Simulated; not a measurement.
Species: Tc III. Configuration: [Kr] 4d4 5d1 (not the ground configuration). Method: Dirac Kohn-Sham, PBEsol, spin-unpolarised, spherical densities, finite nucleus; open shells fill j = l - 1/2 first; Fermi nuclear charge, rms radius 4.4112 fm; computed with a radial shooting solver on a logarithmic mesh with Libxc functionals.

Normalised radial functions P(r) = r R(r) (large component), r in bohr:

```
   r/bohr * 4p3/2, o 4d3/2, + 4d5/2 (the largest magnitude, 1.02, reaches the edge; | marks zero, & curves that meet)
 0.003326                             &
 0.005247                             &
 0.008213                             &*
  0.01285                             &*
  0.02012                             &  *
  0.03174                             &    *
  0.04968                             |&      *
  0.07776                             |  &      *
   0.1227                             |     &
    0.192                       *     |         &
   0.3006              *              |          &
   0.4704                         *   | &
   0.7422               o+            |                   *
    1.162      &                      |                          *
    1.818           &                 |            *
    2.869                      &      | *
     4.49                            &*
    7.028                             &
       11                             &
```

4p3/2: eigenvalue -67.791 eV, 2 radial nodes at r = 0.157, 0.509 bohr, <r> = 1.17 bohr, 90 % of the charge inside 1.72 bohr. 4d3/2: eigenvalue -28.921 eV, 1 radial node at r = 0.500 bohr, <r> = 1.52 bohr, 90 % of the charge inside 2.36 bohr. 4d5/2 (empty): eigenvalue -28.577 eV, 1 radial node at r = 0.504 bohr, <r> = 1.54 bohr, 90 % of the charge inside 2.38 bohr.

The run behind this took 0.16 s on one thread (processor not recorded).
